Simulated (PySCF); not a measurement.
Choosing a molecule for a target property.

Species are written as SMILES; each is one conformer at its optimised geometry, gas phase, non-relativistic unless stated; the electronic structure was computed with PySCF and density fitting.

Dipoles, sizes and rotational constants follow the conformer. The torsions of the flexible species, by atom-mapped SMILES:
- `[CH2:1]=[N:2][c:3]1[cH:4][cH:5][cH:6][c:7]([SH:8])[cH:9]1`: C1–N2–C3–C4 48°, H–S8–C7–C6 178°
- `[NH2:1][c:2]1[cH:3][cH:4][cH:5][cH:6][c:7]1[SH:8]`: H–N1–C2–C3 -18°, H–N1–C2–C3 -153°, H–S8–C7–C6 -133°
- `[NH2:1][c:2]1[cH:3][cH:4][c:5]([SH:6])[cH:7][cH:8]1`: H–N1–C2–C3 22°, H–N1–C2–C3 162°, H–S6–C5–C4 1°
- `[CH2:1]=[C:2]1[CH2:3][CH2:4][C@@:5]1([CH3:6])[NH2:7]`: H–N7–C5–C4 176°, H–N7–C5–C4 57°
- `[CH3:1][c:2]1[cH:3][cH:4][o:5][c:6]1[C:7](=[O:8])[Cl:9]`: O5–C6–C7–O8 180°

The conformers of `C#C[C@@H]1[SiH2]CC[C@H]1F`, `[H]/N=C1/CCC[C@H]1C` and `C#C[Si@@H]1CCC[C@@H]1F` aren't listed.

**Question.** Wanted: static isotropic polarisability above 100 au (PBE0/def2-SVPD) and HOMO–LUMO gap below 5.1 eV (PBE0/def2-SVPD), at GFN2-xTB geometries. Which candidate meets both?
A. `[SiH2]1[C@H]([C@@H](CC1)F)C#C`
B. `[H]/N=C1/CCC[C@H]1C`
C. `Nc1ccccc1S`
D. `c1c(cc(cc1)S)N=C`
E. `C=C1CC[C@@]1(C)N`
F. `Nc1ccc(S)cc1`

**Answer.** D. Computed values:
```
                      species  static isotropic polarisability  HOMO–LUMO gap
          [H]/N=C1/CCC[C@H]1C                          75.5 au        6.95 eV
             C=C1CC[C@@]1(C)N                          78.9 au        6.84 eV
[SiH2]1[C@H]([C@@H](CC1)F)C#C                          92.0 au        7.85 eV
                   Nc1ccccc1S                          99.2 au        5.76 eV
                 Nc1ccc(S)cc1                         102.0 au        5.20 eV
             c1c(cc(cc1)S)N=C                         114.3 au        5.07 eV
```

**Question.** Wanted: electronic spatial extent ⟨r²⟩ about the centre of nuclear charge between 1330 bohr² and 1500 bohr² (PBE0/def2-SVPD) and lowest singlet excitation below 5 eV (TDDFT PBE0/def2-SVPD), at GFN2-xTB geometries. Which candidate meets both?
A. `CC1=C(C(=O)Cl)OC=C1`
B. `Nc1ccc(S)cc1`
C. `Sc1cccc(c1)N=C`
D. `Nc1ccccc1S`
E. `C=C1CC[C@@]1(C)N`

**Answer.** A. Computed values:
```csv
species,electronic spatial extent ⟨r²⟩ about the centre of nuclear charge,lowest singlet excitation
C=C1CC[C@@]1(C)N,738 bohr²,5.63 eV
Nc1ccccc1S,1105 bohr²,4.74 eV
Nc1ccc(S)cc1,1299 bohr²,4.26 eV
CC1=C(C(=O)Cl)OC=C1,1369 bohr²,4.60 eV
Sc1cccc(c1)N=C,1583 bohr²,4.12 eV
```

**Question.** Wanted: lowest triplet excitation (Tamm–Dancoff) between 3.6 eV and 4.3 eV (TDA PBE0/def2-SVPD) and HOMO energy below -6.3 eV (PBE0/def2-SVPD), at GFN2-xTB geometries. Which candidate meets both?
A. `C=C1CC[C@@]1(C)N`
B. `Nc1ccc(S)cc1`
C. `c1cc(c(N)cc1)S`
D. `c1c(N=C)cc(S)cc1`
E. `[H]/N=C1/CCC[C@H]1C`
F. `F[C@H]1[C@H](C#C)[SiH2]CC1`
G. `C#C[Si@@H]1CCC[C@@H]1F`

**Answer.** A. Computed values:
```
                   species  lowest triplet excitation (Tamm–Dancoff)  HOMO energy
          c1c(N=C)cc(S)cc1                                   3.24 eV     -6.41 eV
              Nc1ccc(S)cc1                                   3.44 eV     -5.55 eV
            c1cc(c(N)cc1)S                                   3.83 eV     -6.11 eV
          C=C1CC[C@@]1(C)N                                   4.20 eV     -6.69 eV
       [H]/N=C1/CCC[C@H]1C                                   4.36 eV     -7.00 eV
    C#C[Si@@H]1CCC[C@@H]1F                                   4.91 eV     -7.76 eV
F[C@H]1[C@H](C#C)[SiH2]CC1                                   5.35 eV     -7.46 eV
```

**Question.** Wanted: smallest rotational constant below 0.8 GHz (GFN2-xTB) and dipole moment below 2.4 D (PBE0/def2-SVPD), at GFN2-xTB geometries. Which candidate meets both?
A. `C=Nc1cccc(S)c1`
B. `Cc1ccoc1C(=O)Cl`
C. `Nc1ccc(S)cc1`
D. `C=C1CC[C@@]1(C)N`

**Answer.** A. Computed values:
```
         species  smallest rotational constant  dipole moment
  C=Nc1cccc(S)c1                     0.686 GHz         2.03 D
 Cc1ccoc1C(=O)Cl                     0.783 GHz         4.67 D
    Nc1ccc(S)cc1                     0.844 GHz         2.85 D
C=C1CC[C@@]1(C)N                     2.141 GHz         0.79 D
```

Cost: 8 timed runs behind this (TDDFT PBE0/def2-SVPD; inputs of 14 to 18 atoms) took 35 s to 1.9 min of wall time each (median 81 s), on one thread of various Arm Neoverse and Intel Xeon processors (where recorded). Some hosts were shared with other jobs, which can slow a run.
